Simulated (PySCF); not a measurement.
The aim was a calculation of sulfur dioxide (O$_{2}$S), singlet, geometry from GFN2-xTB with PySCF with HF/3-21G.

Here is a job for PySCF.
```python
from pyscf import gto, scf

mol = gto.M(
    atom='''
S     0.01393578   -0.00400644    0.37782868
O    -0.03321683    1.22242899   -0.36419754
O    -0.03321683    1.22242899   -0.36419754
O     0.00534526   -1.21441610   -0.39145982
''',
    basis='3-21g',
    verbose=4,
)

mf = scf.RHF(mol)
mf.kernel()
```

The log (banner, timings and long lists left out):

```
PySCF version 2.14.0

[INPUT] verbose = 4
[INPUT] num. atoms = 4
[INPUT] num. electrons = 40
[INPUT] charge = 0
[INPUT] spin (= nelec alpha-beta = 2S) = 0
[INPUT] symmetry False subgroup None
[INPUT] Mole.unit = angstrom
[INPUT] Symbol           X                Y                Z      unit          X                Y                Z       unit  Magmom
[INPUT]  1 S      0.013935780000  -0.004006440000   0.377828680000 AA    0.026334807532  -0.007571074335   0.713992727206 Bohr   0.0
[INPUT]  2 O     -0.033216830000   1.222428990000  -0.364197540000 AA   -0.062770711426   2.310055997829  -0.688233605840 Bohr   0.0
[INPUT]  3 O     -0.033216830000   1.222428990000  -0.364197540000 AA   -0.062770711426   2.310055997829  -0.688233605840 Bohr   0.0
[INPUT]  4 O      0.005345260000  -1.214416100000  -0.391459820000 AA    0.010101077465  -2.294913830262  -0.739751848572 Bohr   0.0

WARN: Atoms [1 2] have the same coordinates

WARN: Atoms [2 1] have the same coordinates

Traceback (most recent call last):
  File "input.py", line 3, in <module>
  File "site-packages/pyscf/gto/mole.py", line 119, in M
  File "site-packages/pyscf/gto/mole.py", line 2624, in build
  File "site-packages/pyscf/gto/mole.py", line 2854, in dump_input
  File "site-packages/pyscf/gto/mole.py", line 2440, in enuc
  File "site-packages/pyscf/gto/mole.py", line 1545, in classical_coulomb_energy
RuntimeError: Ill geometry
```

### Question
Find the mistake and give the fix.

### Answer
The line of atom 2 was pasted twice. The program stops before any SCF cycle: `RuntimeError: Ill geometry`. Mend: delete the second copy.
```diff
-O    -0.03321683    1.22242899   -0.36419754
```
The mended run converges to -544.24874 Eh.
